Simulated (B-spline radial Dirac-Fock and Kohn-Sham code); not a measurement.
# Rn³⁷⁺: scattering cross sections and density moments

System: the Rn³⁷⁺ ion in the configuration [Kr] 4d10 4f3.

The run's input, task.json:

```json
{"items": [{
  "Z": 86,
  "q": 37,
  "cfg": [[1, 0, 2], [2, 0, 2], [2, 1, 6], [3, 0, 2], [3, 1, 6], [3, 2, 10], [4, 0, 2], [4, 1, 6], [4, 2, 10], [4, 3, 3]],
  "A": 222,
  "rrms": 5.6915,
  "do": ["scatter"],
  "s": [0.0, 0.08, 0.1, 0.13, 0.16, 0.19, 0.24, 0.3, 0.37, 0.46, 0.57, 0.71, 0.88, 1.1, 1.36, 1.69, 2.1, 2.61, 3.25, 4.03, 5.01, 6.23, 7.74],
  "pz": [0, 0.1, 0.2, 0.3, 0.4, 0.5, 0.6, 0.8, 1.0, 1.2, 1.4, 1.6, 1.8, 2.0, 2.5, 3.0, 4.0, 5.0, 7.0, 10.0, 15.0, 20.0, 30.0, 40.0, 60.0, 100.0],
  "hv_scatter": [1000, 8047.8, 10000, 17479.3, 20000, 50000, 200000, 500000]
}]}
```

Launch: `python xray_run.py task.json out`

Method: relativistic Hartree-Fock (Dirac-Fock) wave functions, averaged over the configuration. Computed with a radial B-spline solver.

- Sum of ⟨r⟩: 10.73 bohr
- Sum of ⟨r²⟩: 3.544 bohr²
- Sum of ⟨1/r⟩: 645.14 per bohr
- Langevin diamagnetic susceptibility: -2.81 × 10⁻⁶ cm³/mol
- Lamb shielding (α²/3)Σ⟨1/r⟩: 11450 ppm

Coherent scattering is the Thomson cross section weighted by f₀², without anomalous dispersion; incoherent scattering is Klein-Nishina weighted by S. The Lamb formula is the non-relativistic shielding expression. Electron correlation is left out. A dash stands where the photon energy is too low for the impulse approximation behind that column.

```
hν (keV)  coherent (b)  incoherent (b)  incoherent per electron (b)
       1          1592               –                            –
  8.0478          1300               –                            –
      10          1178               –                            –
 17.4793         769.1           6.793                        0.139
      20         669.5           7.848                        0.160
      50         214.6           15.15                        0.309
     200         22.08           17.38                        0.355
     500         4.121           13.55                        0.276
```

Incoherent scattering overtakes coherent scattering between 200 and 500 keV.
